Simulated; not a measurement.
Values are calculated unless marked as measured or tabulated.
These are the eigenvalues of the occupied orbitals of an atom or ion with whole-number occupations (hartree). Level of theory: scalar-relativistic Kohn-Sham, PBE, spin-unpolarised, spherical densities, point nucleus (a radial shooting solver on a logarithmic mesh with Libxc functionals).

orbital  eigenvalue
1s        -5970.047
2s        -1180.523
2p        -921.5047
3s        -312.2644
3p        -242.5290
3d        -195.1098
4s        -87.67182
4p        -65.08310
4d        -47.00840
4f        -29.33604
5s        -23.14037
5p        -15.79064
5d         -9.42719
6s         -5.75950
6p         -3.90092
5f         -3.57709

Which element is it, and in what charge state? The configuration may be excited.

Answer. Z = 105, dubnium, charge +6: Db6+ in [Rn] 5f13. The list shows which subshells hold electrons but not how many an open one holds; the 1s level, -5970 hartree, gives Z - s = 109.3 by -(Z - s)^2/2, which with screening and relativity narrows Z to a few neighbours, and the depths of the outer levels then fix element, charge and occupations together.

Timing: the run behind this needed 0.26 s (wall time) on one thread (processor not recorded).
